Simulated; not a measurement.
Born–Oppenheimer molecular dynamics of ClH5SSn (8 atoms, charge 0, multiplicity 1). It starts at the highest image of a converged band. Of that band: Beside the main top the profile has a ripple of under 15 meV (maxima at images 2, 5), which may be a very shallow well or noise. Neighbouring images differ by up to 2.7 eV, so the band resolves the path poorly. A vibrational analysis at the climbing image gives one clearly imaginary mode, 1881i cm⁻¹: a first-order saddle point.

The calculation used an electronic-structure code, RHF/def2-SVP.

```yaml
ensemble: NVE (velocity Verlet)
time_step: 0.5 fs
steps_asked: 200
starting_velocities_drawn_for: 300 K
seed: 11886
```

First frame:

```xyz
8
Properties=species:S:1:pos:R:3
Sn 0.095 -0.271 -0.142
H 0.706 0.024 1.742
H 1.490 0.469 -0.743
H -1.393 0.437 0.244
Cl -0.606 -1.500 -2.089
S 0.706 -2.533 1.186
H -0.543 -2.817 1.572
H 0.795 -1.123 1.846
```

What does the run give?

The run went to its last step.

| Quantity | Value |
| --- | --- |
| steps done | 200 |
| time covered | 100 fs |
| mean temperature over the second half | 3115 K |
| spread of the potential energy over the second half | 22.2 meV per atom |
| mean potential energy of the second half above the start | -273.1 meV per atom |

The conserved energy stayed within 0.78 meV per atom of its start (net change -0.52 meV per atom), so the integration is sound. The kinetic energy rose, since the run started high on the potential surface and went downhill. It ends in pieces (ClH3SSn + H2), so much of that is their flight and rotation, not heat. A run of 0.1 ps of so small a system gives no equilibrium averages. The orbitals stay closed-shell, which can raise the energy where a bond breaks towards radicals; this wasn't checked here.

What happens to the structure?

Between its relaxed ends the band would form Sn1–S6, H2–H8 and break Sn1–H2, S6–H8. These pairs go: Sn1–S6 2.69 → 2.71 Å, H2–H8 1.15 → 0.77 Å, Sn1–H2 2.00 → 12.72 Å, S6–H8 1.56 → 13.63 Å. In the last frame they stand as after the step (other bonds may differ from the relaxed reactants and products). It ends as ClH3SSn + H2. Pairs count as bonded within 1.25 times the sum of covalent radii (0.12 Å more for H–H). The details hang on the random start.

How do temperature and energy run in time?


```csv
time (fs),T (K),potential energy less start (eV),conserved less start (meV/atom)
0,300,0.000,0.00
3,230,0.055,0.10
6,396,-0.074,0.11
9,702,-0.312,0.00
12,1506,-0.938,-0.35
15,2091,-1.391,-0.14
18,2439,-1.659,0.00
21,2541,-1.736,0.29
24,2795,-1.938,-0.38
27,2813,-1.951,-0.27
30,2887,-2.009,-0.35
33,2923,-2.037,-0.37
36,2959,-2.060,0.28
39,3218,-2.262,0.18
42,3444,-2.439,-0.12
45,3544,-2.520,-0.57
48,3463,-2.459,-0.72
51,3092,-2.163,0.23
54,2935,-2.039,0.57
57,2892,-2.010,0.10
60,2991,-2.093,-0.70
63,3038,-2.130,-0.71
66,2916,-2.028,0.08
69,2908,-2.018,0.52
72,2987,-2.082,0.23
75,3246,-2.290,-0.66
78,3389,-2.400,-0.51
81,3485,-2.471,-0.16
84,3439,-2.434,0.08
87,3354,-2.367,0.25
90,3312,-2.338,-0.30
93,3151,-2.213,-0.29
96,2963,-2.068,-0.33
99,2814,-1.953,-0.44
```

Time of the run: 5.2 min on 1 thread of Arm Neoverse V2, on a shared host, peak memory 0.17 GiB.
